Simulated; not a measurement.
Relaxation of [HfCl3(OSiH3)]+ (intended: bonds 3 Cl–Hf, 1 Hf–O, 3 H–Si, 1 O–Si; every atom displaced at random, sigma 0.30 A). Method: B3LYP (VWN5)/def2-TZVP with def2 ECPs, unrestricted.

Input:
```yaml
crystal:
  periodic: [false, false, false]
  atoms:
    - { symbol: Hf, position_ang: [0.6659, 0.8347, 0.9297] }
    - { symbol: Cl, position_ang: [2.1083, 1.595, 2.3611] }
    - { symbol: Cl, position_ang: [-0.5034, -0.1954, 2.8388] }
    - { symbol: Cl, position_ang: [-1.1744, 1.671, 0.2947] }
    - { symbol: O, position_ang: [0.9165, -0.6742, 0.2605] }
    - { symbol: Si, position_ang: [-0.1328, -0.7648, -1.3382] }
    - { symbol: H, position_ang: [-1.8276, -1.234, -0.6361] }
    - { symbol: H, position_ang: [0.3274, -1.7842, -1.8815] }
    - { symbol: H, position_ang: [-0.3799, 0.552, -2.8289] }
basis:
  gaussian: { orbitals: def2-TZVP }
hamiltonian:
  xc: b3lyp5
total_charge: 1
magnetization:
  spin_polarized: true
  initial_magnetization: 1
relax:
  f_tol: 0.004
  max_steps: 150
  escape_saddle: false
```

Output:

```
[...]
mean field: 2.71 GiB planned
mean field -48843.02729953 eV, -1794.9481462646 hartree, gradient 2.9e-6 eV, S^2 0.759807; 0 other end points of the search recorded, 0 dependent functions left out
the calculation of the forces begins
reference -48843.02765631 eV, -1794.9481593763 hartree; 44, 43 occupied and 193, 194 virtual orbitals, 1706 factors
relax step  20: F+E_penalty+E_count = -48843.02729953 eV  Δ(F+E_penalty+E_count) = -5.172e-5 eV  max|allowed force component| = 7.016e-3 eV/Å  Δτ_max = 0.0119 Å  (65 SCF iters, accepted)
these checks for a lower state are left out or cut short: starts, cluster_reference, orbital_swaps, neighbouring_geometries, increment
integrals: 0.24 GiB planned
1706 factors; their error is unknown
mean field: 2.71 GiB planned
mean field -48843.02738324 eV, -1794.9481493410 hartree, gradient 6.7e-6 eV, S^2 0.759804; 0 other end points of the search recorded, 0 dependent functions left out
the calculation of the forces begins
reference -48843.02774000 eV, -1794.9481624517 hartree; 44, 43 occupied and 193, 194 virtual orbitals, 1706 factors
relax step  21: F+E_penalty+E_count = -48843.02738324 eV  Δ(F+E_penalty+E_count) = -8.371e-5 eV  max|allowed force component| = 9.734e-3 eV/Å  Δτ_max = 0.0250 Å  (63 SCF iters, accepted)
these checks for a lower state are left out or cut short: starts, cluster_reference, orbital_swaps, neighbouring_geometries, increment
integrals: 0.24 GiB planned
1706 factors; their error is unknown
mean field: 2.71 GiB planned
mean field evaluation 384: about -48843.0275 eV, gradient 2.3e-5 eV
mean field -48843.02747995 eV, -1794.9481528949 hartree, gradient 6.1e-6 eV, S^2 0.759807; 0 other end points of the search recorded, 0 dependent functions left out
the calculation of the forces begins
reference -48843.02783670 eV, -1794.9481660054 hartree; 44, 43 occupied and 193, 194 virtual orbitals, 1706 factors
relax step  22: F+E_penalty+E_count = -48843.02747995 eV  Δ(F+E_penalty+E_count) = -9.671e-5 eV  max|allowed force component| = 2.115e-2 eV/Å  Δτ_max = 0.0275 Å  (63 SCF iters, accepted)
these checks for a lower state are left out or cut short: starts, cluster_reference, orbital_swaps, neighbouring_geometries, increment
integrals: 0.24 GiB planned
1706 factors; their error is unknown
mean field: 2.71 GiB planned
mean field -48843.02754583 eV, -1794.9481553161 hartree, gradient 7.5e-6 eV, S^2 0.759821; 0 other end points of the search recorded, 0 dependent functions left out
the calculation of the forces begins
reference -48843.02790263 eV, -1794.9481684283 hartree; 44, 43 occupied and 193, 194 virtual orbitals, 1706 factors
relax step  23: F+E_penalty+E_count = -48843.02754583 eV  Δ(F+E_penalty+E_count) = -6.588e-5 eV  max|allowed force component| = 2.705e-2 eV/Å  Δτ_max = 0.0313 Å  (63 SCF iters, accepted)
these checks for a lower state are left out or cut short: starts, cluster_reference, orbital_swaps, neighbouring_geometries, increment
integrals: 0.24 GiB planned
1706 factors; their error is unknown
mean field: 2.71 GiB planned
mean field -48843.02754890 eV, -1794.9481554290 hartree, gradient 5.8e-6 eV, S^2 0.759819; 0 other end points of the search recorded, 0 dependent functions left out
the calculation of the forces begins
reference -48843.02790572 eV, -1794.9481685418 hartree; 44, 43 occupied and 193, 194 virtual orbitals, 1706 factors
relax step  24: F+E_penalty+E_count = -48843.02754890 eV  Δ(F+E_penalty+E_count) = -3.072e-6 eV  max|allowed force component| = 2.841e-2 eV/Å  Δτ_max = 0.0193 Å  (59 SCF iters, accepted)
these checks for a lower state are left out or cut short: starts, cluster_reference, orbital_swaps, neighbouring_geometries, increment
integrals: 0.24 GiB planned
1706 factors; their error is unknown
mean field: 2.71 GiB planned
mean field evaluation 416: about -48843.0276 eV, gradient 9.7e-2 eV
mean field -48843.02762435 eV, -1794.9481582016 hartree, gradient 6.2e-6 eV, S^2 0.759819; 0 other end points of the search recorded, 0 dependent functions left out
the calculation of the forces begins
reference -48843.02798114 eV, -1794.9481713134 hartree; 44, 43 occupied and 193, 194 virtual orbitals, 1706 factors
relax step  25: F+E_penalty+E_count = -48843.02762435 eV  Δ(F+E_penalty+E_count) = -7.545e-5 eV  max|allowed force component| = 1.846e-2 eV/Å  Δτ_max = 0.0064 Å  (65 SCF iters, accepted)
these checks for a lower state are left out or cut short: starts, cluster_reference, orbital_swaps, neighbouring_geometries, increment
integrals: 0.24 GiB planned
1706 factors; their error is unknown
mean field: 2.71 GiB planned
mean field -48843.02765413 eV, -1794.9481592962 hartree, gradient 2.5e-6 eV, S^2 0.759818; 0 other end points of the search recorded, 0 dependent functions left out
the calculation of the forces begins
reference -48843.02801093 eV, -1794.9481724082 hartree; 44, 43 occupied and 193, 194 virtual orbitals, 1706 factors
relax step  26: F+E_penalty+E_count = -48843.02765413 eV  Δ(F+E_penalty+E_count) = -2.979e-5 eV  max|allowed force component| = 9.826e-3 eV/Å  Δτ_max = 0.0039 Å  (62 SCF iters, accepted)
these checks for a lower state are left out or cut short: starts, cluster_reference, orbital_swaps, neighbouring_geometries, increment
integrals: 0.24 GiB planned
1706 factors; their error is unknown
mean field: 2.71 GiB planned
mean field evaluation 448: about -48843.0277 eV, gradient 3.3e-5 eV
mean field -48843.02767082 eV, -1794.9481599095 hartree, gradient 8.3e-6 eV, S^2 0.759816; 0 other end points of the search recorded, 0 dependent functions left out
the calculation of the forces begins
reference -48843.02802762 eV, -1794.9481730216 hartree; 44, 43 occupied and 193, 194 virtual orbitals, 1706 factors
relax step  27: F+E_penalty+E_count = -48843.02767082 eV  Δ(F+E_penalty+E_count) = -1.669e-5 eV  max|allowed force component| = 5.150e-3 eV/Å  Δτ_max = 0.0102 Å  (62 SCF iters, accepted)
these checks for a lower state are left out or cut short: starts, cluster_reference, orbital_swaps, neighbouring_geometries, increment
integrals: 0.24 GiB planned
1706 factors; their error is unknown
mean field: 2.71 GiB planned
mean field -48843.02767693 eV, -1794.9481601338 hartree, gradient 7.9e-6 eV, S^2 0.759817; 0 other end points of the search recorded, 0 dependent functions left out
the calculation of the forces begins
reference -48843.02803373 eV, -1794.9481732461 hartree; 44, 43 occupied and 193, 194 virtual orbitals, 1706 factors
relax step  28: F+E_penalty+E_count = -48843.02767693 eV  Δ(F+E_penalty+E_count) = -6.102e-6 eV  max|allowed force component| = 5.080e-3 eV/Å  Δτ_max = 0.0097 Å  (64 SCF iters, accepted)
these checks for a lower state are left out or cut short: starts, cluster_reference, orbital_swaps, neighbouring_geometries, increment
integrals: 0.24 GiB planned
1706 factors; their error is unknown
mean field: 2.71 GiB planned
mean field -48843.02767931 eV, -1794.9481602214 hartree, gradient 4.2e-6 eV, S^2 0.759817; 0 other end points of the search recorded, 0 dependent functions left out
the calculation of the forces begins
reference -48843.02803612 eV, -1794.9481733340 hartree; 44, 43 occupied and 193, 194 virtual orbitals, 1706 factors
relax step  29: F+E_penalty+E_count = -48843.02767931 eV  Δ(F+E_penalty+E_count) = -2.385e-6 eV  max|allowed force component| = 3.750e-3 eV/Å  Δτ_max = 0.0056 Å  (63 SCF iters, accepted)
integrals: 0.24 GiB planned
1706 factors; their error is unknown
mean field: 2.71 GiB planned
mean field evaluation 480: about -48843.0277 eV, gradient 4.2e-6 eV
mean field evaluation 512: about -48843.0277 eV, gradient 5.0e-5 eV
mean field evaluation 544: about -48842.1778 eV, gradient 3.7e0 eV
mean field -48843.02767931 eV, -1794.9481602214 hartree, gradient 4.2e-6 eV, S^2 0.759817; 11 other end points of the search recorded, 0 dependent functions left out
the calculation of the forces begins
reference -48843.02803612 eV, -1794.9481733340 hartree; 44, 43 occupied and 193, 194 virtual orbitals, 1706 factors
Total energy: -48843.02803612 eV, -1794.9481733340 hartree
Atom 0 at     0.129849     0.922633     1.515872 Å, force    -0.000314    -0.001710     0.000720 eV/Å
Atom 1 at     2.398314     1.526995     1.499782 Å, force     0.000181     0.000373    -0.000070 eV/Å
Atom 2 at    -0.416554    -0.492475     3.267075 Å, force     0.000246     0.000045    -0.000704 eV/Å
Atom 3 at    -1.292985     2.744562     1.364545 Å, force     0.000165     0.000446    -0.000261 eV/Å
Atom 4 at     0.032664    -0.114115    -0.203024 Å, force     0.000108     0.002951     0.003235 eV/Å
Atom 5 at    -0.069303    -0.960943    -1.608446 Å, force    -0.001047     0.000346    -0.003750 eV/Å
Atom 6 at    -1.573879    -1.314483    -1.511338 Å, force    -0.000233    -0.000520     0.000051 eV/Å
Atom 7 at     0.688135    -2.224833    -1.539794 Å, force     0.000751    -0.001424     0.000622 eV/Å
Atom 8 at     0.103761    -0.087240    -2.784571 Å, force     0.000142    -0.000508     0.000159 eV/Å
Dipole moment:    -0.069572    -0.803138    -1.338286 e Å
```

Vibrations at the relaxed geometry, end of the output:

```
Atom 0 at     0.129849     0.922633     1.515872 Å, force    -0.000361    -0.001505     0.001017 eV/Å
Atom 1 at     2.398314     1.526995     1.499782 Å, force     0.000123     0.000473    -0.000103 eV/Å
Atom 2 at    -0.416554    -0.492475     3.267075 Å, force     0.000236    -0.000065    -0.000859 eV/Å
Atom 3 at    -1.292985     2.744562     1.364545 Å, force     0.000365     0.000280    -0.000435 eV/Å
Atom 4 at     0.032664    -0.114115    -0.203024 Å, force     0.000126     0.002844     0.003270 eV/Å
Atom 5 at    -0.069303    -0.960943    -1.608446 Å, force    -0.001147     0.000420    -0.003735 eV/Å
Atom 6 at    -1.573879    -1.314483    -1.511338 Å, force    -0.000235    -0.000521     0.000058 eV/Å
Atom 7 at     0.688135    -2.224833    -1.539794 Å, force     0.000750    -0.001421     0.000632 eV/Å
Atom 8 at     0.103761    -0.087240    -2.784571 Å, force     0.000143    -0.000506     0.000155 eV/Å
Dipole moment:    -0.069571    -0.803137    -1.338284 e Å
Vibrations: 43.76 45.15 46.09 77.16 90.56 98.71 157.30 168.75 258.24 332.12 354.89 372.31 471.44 475.64 647.55 687.83 917.28 937.39 1778.49 2220.28 2233.94 cm⁻¹, zero-point energy 0.769624 eV
```

Outcome: it keeps its intended bonds; minimum. The Hf–O–Si link opens from bent to nearly straight, so Hf1 and Si6, close enough at the start to pass the distance rule below though not bonded, move apart. Spin–orbit coupling is left out, which matters for heavy atoms. The multiplicity was held at 2; other spin states were not compared, and one may lie lower. <S²> = 0.76. Bonds are judged by distance (1.2 times the sum of covalent radii, 1.32 for bridging hydrogen, 1.5 where pieces are held stiffly; atoms across a flat four-ring of two O, N, S or halogen bridges, and doubly bridged s-block atoms, are not joined). Atom labels in these lines count from 1, the log counts from 0.
